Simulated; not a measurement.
Consider the ligand exchange at the Si–Se bond: `[SiH3]C[Se][SiH3]` + `N[SiH](F)Br` → `F[SiH](Br)N[SiH3]` + `[SiH3]C[SeH]`.

Calculated with an electronic-structure code (gas phase, PBE0-D4/def2-TZVP geometries, no zero-point term in ΔE). CBS: MP2 limit from def2 TZ/QZ plus the TZ coupled-cluster correction, frozen cores. Functionals use def2-TZVPP. For Br, Se outer-core shells are correlated without core-valence functions, which leaves a few kJ/mol of doubt a bond. Scalar relativity is left out up to krypton. Each species was taken in one conformer, which may not be the lowest.

CCSD(T)/CBS gives +1.2 kcal/mol.

(1) Another level gave +3.0 kcal/mol. Which?
A. PBE/def2-TZVPP
B. HF/def2-TZVPP
C. r2SCAN/def2-TZVPP
D. SCS-MP2/def2-TZVPP

Largest T1 diagnostic among the species: 0.010.

Answers

(1) A. PBE 3.0, SCS-MP2/def2-TZVPP -0.2, r2SCAN 1.8, HF/def2-TZVPP -1.4 kcal/mol.

The D4 term adds +0.7 kcal/mol with B3LYP and +0.4 kcal/mol with PBE0; it sums over pairs of atoms, weighted by their polarisabilities, and B3LYP, whose exchange is more repulsive, gets the larger term. In def2-TZVPP, CCSD(T) changes the Hartree–Fock value by +1.5 kcal/mol (the triples alone add +0.4 kcal/mol) and MP2 changes it by +2.3 kcal/mol.

B3LYP here is the variant with VWN-RPA as its local correlation; programs differ in this.

CCSD(T)/CBS has its own doubt, a few kJ/mol and more with outer-core shells, so smaller differences from it don't rank the levels.

Wall-clock times of runs on species here (7 to 12 atoms): PBE0-D4/def2-TZVPP single point (4 runs), 3.3 to 4.5 s each on 2 to 4 threads; CCSD(T)/def2-TZVPP single point (4 runs), 2.3 s to 5.1 min each on 2 to 4 threads, plus one NVIDIA H100 GPU for one of the runs. They ran on various AMD EPYC and Arm Neoverse processors. The hosts and some GPUs were shared, and the program was a development build.
